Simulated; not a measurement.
Reactions of ClH₇N₂Si₂, SMILES `N[SiH2][SiH](N)Cl`.

Gas-phase electronic energies from the program, PBE0-D4/def2-TZVP geometries. CBS: MP2 limit from def2 TZ/QZ plus the TZ coupled-cluster correction, frozen cores. This one scheme is used for every species. Functionals use def2-TZVPP. B3LYP here is the variant with VWN-RPA as its local correlation; programs differ in this. For Ge outer-core shells are correlated without core-valence functions, which leaves a few kJ/mol of doubt a bond. Scalar relativity is left out up to krypton. One conformer a species, not always the lowest.

```json
{"reaction": "`N[SiH2][SiH](N)Cl` + H–F → `N[SiH](F)Cl` + `N[SiH3]`", "CCSD(T)/CBS(def2) (eV)": "?"}
{"reaction": "`N[SiH2][SiH](N)Cl` + `OC(F)(F)Cl` → `N[Si@H](Cl)[Si@@H](N)O` + `FC(F)Cl`", "CCSD(T)/CBS(def2) (eV)": "-1.50"}
{"reaction": "`N[SiH2][SiH](N)Cl` + `C=C=C(F)Cl` → `N[Si@@H](Cl)[Si@@H](N)Cl` + `C=C=CF`", "CCSD(T)/CBS(def2) (eV)": "-1.96"}
{"reaction": "`N[SiH2][SiH](N)Cl` + NH₃ → `N[SiH](N)Cl` + `N[SiH3]`", "CCSD(T)/CBS(def2) (eV)": "-0.76"}
{"reaction": "`N[SiH2][SiH](N)Cl` + `CO[SiH]([SiH3])Cl` → `N[SiH2][Si](N)(Cl)Cl` + `CO[SiH2][SiH3]`", "CCSD(T)/CBS(def2) (eV)": "?"}
{"reaction": "`N[SiH2][SiH](N)Cl` + `[F][GeH2][SiH2][SiH3]` → `N[SiH](Cl)[GeH2][F]` + `N[SiH2][SiH2][SiH3]`", "CCSD(T)/CBS(def2) (eV)": "0.06"}
{"reaction": "`N[SiH2][SiH](N)Cl` + CH₄ → `C[SiH](N)Cl` + `N[SiH3]`", "CCSD(T)/CBS(def2) (eV)": "-0.08"}
```

Task: Fill in the missing values. (An estimate is asked.)

Result: The calculation gave: `N[SiH2][SiH](N)Cl` + H–F → `N[SiH](F)Cl` + `N[SiH3]`: -1.58 eV; `N[SiH2][SiH](N)Cl` + `CO[SiH]([SiH3])Cl` → `N[SiH2][Si](N)(Cl)Cl` + `CO[SiH2][SiH3]`: +0.10 eV.

Largest T1 diagnostic: 0.013, for `C=C=CF`.

Wall times of runs on species here (2 to 13 atoms): PBE0-D4/def2-TZVPP single point (20 runs), 0.15 to 14 s each on 2 to 4 threads, plus one NVIDIA H100 GPU for 3 of the runs; PBE0-D4/def2-TZVP vibrational analysis (14 runs), 1.2 s to 3.2 min each on 2 to 4 threads, plus one NVIDIA H100 GPU for one of the runs. They ran on various AMD EPYC, Arm Neoverse and Intel Xeon processors (where recorded). Some hosts and some GPUs were shared, so the times are rough. The program was a development build.
